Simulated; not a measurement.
Molecule: pyrazole, C3H4N2 (charge 0, singlet). 
Coordinates optimised at B3LYP-D3(BJ)/def2-TZVP:
```
C
N 1 1.3538
H 2 1.0047 1 127.82
N 2 1.3442 3 119.07 1 180.00
C 4 1.3274 2 104.37 3 -180.00
H 1 1.0766 2 122.01 3 0.00
C 1 1.3768 6 131.82 2 180.00
H 7 1.0758 1 127.18 6 0.00
H 5 1.0780 4 119.70 2 -180.00
```

Total electronic energies in hartree. Valence correlation only, unless marked. No spin-orbit coupling. Non-relativistic unless marked X2C. CBS(X,Y): correlation extrapolated as X^-3; Hartree-Fock from the larger set (for Q and 5 zeta extrapolated as (X+1)exp(-9√X)).

| level | program | energy (Eh) |
|---|---|---|
| HF/cc-pVDZ | unnamed code | -224.81449 |
| HF/cc-pV5Z | unnamed code | -224.89252 |
| RI-HF/cc-pVTZ | unnamed code | -224.87321 |
| B3LYP-D4/def2-TZVPD | unnamed code + dftd4 | -226.30291 |
| BHLYP-D3(BJ)/def2-TZVPD | unnamed code + dftd3 | … |
| SCS-MP2/cc-pVQZ | unnamed code | -225.81649 |
| CCSD/cc-pVDZ | unnamed code | -225.56253 |
| X2C-CCSD(T)/cc-pVTZ-DK | unnamed code | -225.91677 |
| CCSD(T)/CBS(cc-pVQZ,cc-pV5Z) | unnamed code | -225.9217 |

**Question.** What belongs in the gaps?

**Answer.** 
- BHLYP-D3(BJ)/def2-TZVPD, energy (Eh): -226.15691
